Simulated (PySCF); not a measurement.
Electric field gradients and quadrupole coupling constants

Compound: C3H4Cl3N.
Cartesian coordinates in Å at the GFN2-xTB level; atoms count from 1:
```
atom  x, y, z in Å
C1     0.949   -0.210   -0.881
C2     0.223    0.116    0.387
N3     0.708    0.456    1.491
C4    -1.286    0.023    0.307
Cl5   -1.868    1.343   -0.744
Cl6   -2.047    0.183    1.889
Cl7   -1.776   -1.528   -0.412
H8     0.965   -1.290   -1.017
H9     1.973    0.153   -0.831
H10    0.444    0.228   -1.738
H11    1.721    0.529    1.524
```

Field gradients from the PBE0/pcSseg-1 density (PySCF, non-relativistic), principal values in atomic units, ordered |Vxx| ≤ |Vyy| ≤ |Vzz|:

```
atom      Vxx      Vyy      Vzz
  N3   0.3263   0.7471  -1.0734
 Cl5  -2.1247  -2.1693   4.2940
 Cl6  -2.1526  -2.3649   4.5175
 Cl7  -2.1032  -2.1758   4.2790
```

**Question.** Find the asymmetry η = (Vxx − Vyy)/Vzz and the couplings χ = eQV/h (234.96 MHz × Q in barn × V in au), with Q(14N) = 0.02044 b, Q(35Cl) = −0.0817 b.

**Answer.** 
```csv
atom,environment,nucleus,η,χzz (MHz),χxx (MHz),χyy (MHz)
N3,imine nitrogen,14N,0.39,-5.16,1.57,3.59
Cl5,chlorine of a CCl3 group,35Cl,0.01,-82.43,40.79,41.64
Cl6,chlorine of a CCl3 group,35Cl,0.05,-86.72,41.32,45.40
Cl7,chlorine of a CCl3 group,35Cl,0.02,-82.14,40.37,41.77
```

The gradient is axial or nearly so (η below 0.05) at Cl5 and Cl7. 

**Question.** What is Vzz at Cl5 in SI units (1 au = 9.71736 × 10²¹ V/m²)?

**Answer.** 4.2940 au = 41.726 × 10²¹ V/m².

**Question.** And the gradient at the other heavy atoms, for which no coupling is worked out here?

**Answer.** 
| atom | environment | Vzz (au) | η |
| --- | --- | --- | --- |
| C1 | methyl carbon | 0.111 | 0.15 |
| C2 | imine carbon | 0.345 | 0.67 |
| C4 | CCl3 carbon | -0.353 | 0.16 |

**Question.** What couplings would deuterons (Q(2H) = 0.00286 b) have in place of the hydrogens, at this geometry?

**Answer.** 
```
atom  bonded to  bond length (Å)  Vzz (au)     η  χzz (kHz)
  H8         C1            1.089    0.3077  0.03        207
  H9         C1            1.088    0.3125  0.04        210
 H10         C1            1.087    0.3084  0.05        207
 H11         N3            1.016    0.3911  0.04        263
```

Geometry: GFN2-xTB; no solvent, vibrations or thermal averaging. GFN2-xTB bond lengths can be off by several hundredths of an ångström, more for odd bonds, and the gradients follow them. With a basis this small, the couplings can be 20 % off.

Cost: the PBE0/pcSseg-1 NMR shielding run behind this (11 atoms in its input) took 20 s of wall time on one thread of Arm Neoverse V1, with a peak memory of 0.76 GiB. The host was shared, so the time is rough.
